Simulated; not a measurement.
Si4C3. Total charge 0; triplet. Geometry r2SCAN-D4/def2-SVP, that of the neutral singlet.

Cartesian coordinates in Å:
```
Si -1.5265 0.5638 2.0946
Si -1.5367 -0.5915 0.1925
Si 0.4694 0.8509 1.0490
Si 2.4746 1.0566 -0.1378
C -1.0288 -1.3225 -1.4026
C 1.0797 0.0985 -0.6594
C 0.0683 -0.6558 -1.1362
```

At PBE-D4/def2-TZVP the gap within one spin of the charge 0 triplet nearly closes, so an electron or hole may be smeared out by delocalisation error. At PBE0-D4/def2-TZVP a singlet of charge 0 lies 2.36 eV below the triplet at the same geometry. The structure comes from a short search, and lower isomers may exist.

(1) Estimate the α-spin orbital energies around the gap (eV) with PBE-D4/def2-TZVP, r2SCAN-D4/def2-TZVP, PBE0-D4/def2-TZVP.

Results:

(1) 
```tsv
orbital	PBE-D4/def2-TZVP	r2SCAN-D4/def2-TZVP	PBE0-D4/def2-TZVP
HOMO−5	-7.74	-8.01	-8.78
HOMO−4	-7.22	-7.43	-8.18
HOMO−3	-6.84	-7.15	-7.96
HOMO−2	-6.62	-6.95	-7.56
HOMO−1	-6.03	-6.25	-6.91
HOMO	-3.64	-3.85	-4.40
LUMO	-3.51	-3.49	-2.88
LUMO+1	-2.85	-2.79	-2.21
LUMO+2	-2.58	-2.46	-1.84
LUMO+3	-2.22	-2.11	-1.55
LUMO+4	-2.16	-1.96	-1.36
LUMO+5	-1.83	-1.58	-0.99
β HOMO	-5.90	-6.11	-6.75
β LUMO	-5.74	-5.62	-5.05
```

Wall time of the runs with 7 atoms in the input: PBE-D4/def2-TZVP single point, 15 s; r2SCAN-D4/def2-TZVP single point, 36 s; PBE0-D4/def2-TZVP single point, 2 min. They ran on 4 threads of Arm Neoverse V1. The times give a sense of scale, and aren't a controlled comparison. The hosts were shared with other jobs. The program was a development build.
